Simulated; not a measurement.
Values are calculated unless marked as measured or tabulated.
Cl III, 15 electrons, occupied as [Ne] 3s2 3p2 4p1 (not the ground configuration). Code: a radial shooting solver on a logarithmic mesh with Libxc functionals. Model: non-relativistic Kohn-Sham, PBE, spin-polarised, spherical densities, point nucleus; open shells are filled with parallel spins first.

Radial electron density D(r) = 4 pi r^2 rho(r):

```
   r/bohr * D(r) (the largest magnitude, 19.6, reaches the edge; | marks zero)
 0.007499 |    *
 0.009764 |       *
  0.01271 |           *
  0.01669 |                 *
  0.02173 |                         *
   0.0283 |                                  *
  0.03685 |                                           *
  0.04798 |                                                   *
  0.06298 |                                                      *
    0.082 |                                                   *
   0.1068 |                                           *
    0.139 |                                    *
    0.181 |                                      *
   0.2357 |                                               *
   0.3094 |                                                     *
   0.4029 |                                               *
   0.5247 |                              *
   0.6832 |              *
   0.8896 |        *
    1.158 |         *
     1.52 |       *
     1.98 |   *
    2.578 | *
    3.357 |*
    4.371 |*
    5.692 *
    7.471 *
    9.728 *
```

D(r) has 3 maxima, at r = 0.0620, 0.314, 1.20 bohr, and minima at 0.152, 0.933 bohr, inside which lie 2.17, 10.42 electrons.

The calculation behind this took 0.13 s of wall time on one thread (processor not recorded).
